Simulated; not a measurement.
Geometry optimisation, RKS BHLYP-D4/STO-3G.

Input file:

```yaml
crystal:
  periodic: [false, false, false]
  atoms:
    - { symbol: C, position_ang: [-1.1534, -1.3693, -0.5951] }
    - { symbol: "N", position_ang: [-0.0595, -0.7975, 0.1533] }
    - { symbol: C, position_ang: [0.763, -1.9086, 0.583] }
    - { symbol: C, position_ang: [0.8057, 0.1617, -0.6677] }
    - { symbol: B, position_ang: [0.0386, 1.5797, -0.7155] }
    - { symbol: Si, position_ang: [-0.2619, 2.5898, 0.946] }
    - { symbol: H, position_ang: [-1.783, -1.9936, 0.0408] }
    - { symbol: H, position_ang: [-0.8275, -1.874, -1.5108] }
    - { symbol: H, position_ang: [-1.864, -0.4799, -0.8893] }
    - { symbol: H, position_ang: [1.2419, -2.4461, -0.2477] }
    - { symbol: H, position_ang: [1.6036, -1.5306, 1.2676] }
    - { symbol: H, position_ang: [0.2246, -2.6205, 1.2228] }
    - { symbol: H, position_ang: [1.6932, 0.3334, -0.2412] }
    - { symbol: H, position_ang: [0.8416, -0.2131, -1.6854] }
    - { symbol: H, position_ang: [-0.2991, 2.0409, -1.7248] }
    - { symbol: H, position_ang: [-1.12, 1.8177, 1.8539] }
    - { symbol: H, position_ang: [1.0401, 2.8465, 1.608] }
    - { symbol: H, position_ang: [-0.9214, 3.8747, 0.6539] }
basis:
  gaussian: { orbitals: STO-3G }
hamiltonian:
  xc: { name: BHLYP }
  dispersion: d4
relax:
  f_tol: 0.015
  max_steps: 40
output:
  orbitals: {}
```

Command:

```bash
$ dft run input.yaml --threads 1 --pin off --max-ram 2048MiB --backend cpu --events-out ev --progress --plain --runs-dir out
```

Question: Where does it end, and by what steps?

Answer: The run converged. The force dipped under the threshold on the way, but the program's further checks kept it going. Limits of this set-up: minimal basis. After 30 steps the energy has fallen by 0.999 eV; H16 moved furthest, 1.37 Å.

```json
{"step": "0", "energy less start (eV)": "0.0000", "largest force component (eV/Å)": "7.078", "accepted": "yes"}
{"step": "2", "energy less start (eV)": "-0.8698", "largest force component (eV/Å)": "0.394", "accepted": "yes"}
{"step": "4", "energy less start (eV)": "-0.8934", "largest force component (eV/Å)": "0.136", "accepted": "yes"}
{"step": "6", "energy less start (eV)": "-0.9232", "largest force component (eV/Å)": "0.346", "accepted": "yes"}
{"step": "8", "energy less start (eV)": "-0.9572", "largest force component (eV/Å)": "0.318", "accepted": "yes"}
{"step": "10", "energy less start (eV)": "-0.9880", "largest force component (eV/Å)": "0.218", "accepted": "yes"}
{"step": "12", "energy less start (eV)": "-0.9943", "largest force component (eV/Å)": "0.068", "accepted": "yes"}
{"step": "14", "energy less start (eV)": "-0.9963", "largest force component (eV/Å)": "0.113", "accepted": "yes"}
{"step": "16", "energy less start (eV)": "-0.9971", "largest force component (eV/Å)": "0.029", "accepted": "yes"}
{"step": "18", "energy less start (eV)": "-0.9969", "largest force component (eV/Å)": "0.136", "accepted": "no"}
{"step": "20", "energy less start (eV)": "-0.9976", "largest force component (eV/Å)": "0.005", "accepted": "yes"}
{"step": "22", "energy less start (eV)": "-0.9981", "largest force component (eV/Å)": "0.036", "accepted": "yes"}
{"step": "24", "energy less start (eV)": "-0.9985", "largest force component (eV/Å)": "0.018", "accepted": "yes"}
{"step": "26", "energy less start (eV)": "-0.9987", "largest force component (eV/Å)": "0.026", "accepted": "yes"}
{"step": "28", "energy less start (eV)": "-0.9989", "largest force component (eV/Å)": "0.025", "accepted": "yes"}
{"step": "30", "energy less start (eV)": "-0.9990", "largest force component (eV/Å)": "0.008", "accepted": "yes"}
```

```xyz
18
Properties=species:S:1:pos:R:3
C -1.198 -1.108 -0.123
N 0.187 -0.728 0.297
C 0.993 -1.980 0.443
C 0.802 0.142 -0.767
B 0.296 1.629 -0.785
Si -0.622 2.443 0.747
H -1.647 -1.736 0.652
H -1.220 -1.660 -1.075
H -1.805 -0.206 -0.234
H 1.066 -2.558 -0.490
H 2.004 -1.717 0.768
H 0.533 -2.613 1.208
H 1.876 0.228 -0.533
H 0.756 -0.334 -1.760
H 0.561 2.253 -1.736
H -1.981 1.990 0.803
H 0.016 2.093 1.980
H -0.653 3.872 0.658
```

Run time: 110 s on 1 thread of Intel(R) Xeon(R) Platinum 8488C (Sapphire Rapids) (shared host), peak memory 0.18 GiB.
